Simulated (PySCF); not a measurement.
Isomers of CH6Si3. Isolated molecules, 0 K electronic values unless said otherwise. One relaxed conformer stands for each flexible species; it need not be the lowest. Strings in code marks are SMILES.

The HOMO–LUMO gap from two functionals at the same geometries (PBE0-D3(BJ)/def2-TZVP), both in PySCF: PBE-D3(BJ)/def2-TZVP and PBE0-D3(BJ)/def2-TZVP. 

| species | PBE-D3(BJ)/def2-TZVP (eV) | PBE0-D3(BJ)/def2-TZVP (eV) |
|---|---|---|
| `C1[SiH]=[SiH][SiH2]1` | 2.76 | 4.28 |
| `C1=[SiH][SiH2][SiH2]1` | 3.42 | 5.17 |
| `[SiH3][SiH]=C=[SiH2]` | 3.03 | 4.71 |
| `C=[Si]1[SiH2][SiH2]1` | 2.69 | 4.32 |
| `[SiH]1=[SiH][SiH]1C` | 2.81 | 4.36 |
| `C[Si]1=[SiH][SiH2]1` | 2.95 | 4.52 |
| `[SiH2]=C1[SiH2][SiH2]1` | 2.82 | 4.54 |
| `[SiH2]=C[SiH]=[SiH2]` (Si–C–Si–Si torsion 48°) | 1.75 | 3.16 |

Over these rows, drawn at random from the members with no instability flagged (it was tested for open shells, ions and some series alone), PBE minus PBE0-D3(BJ): mean -1.60 eV, from -1.74 eV to -1.41 eV.
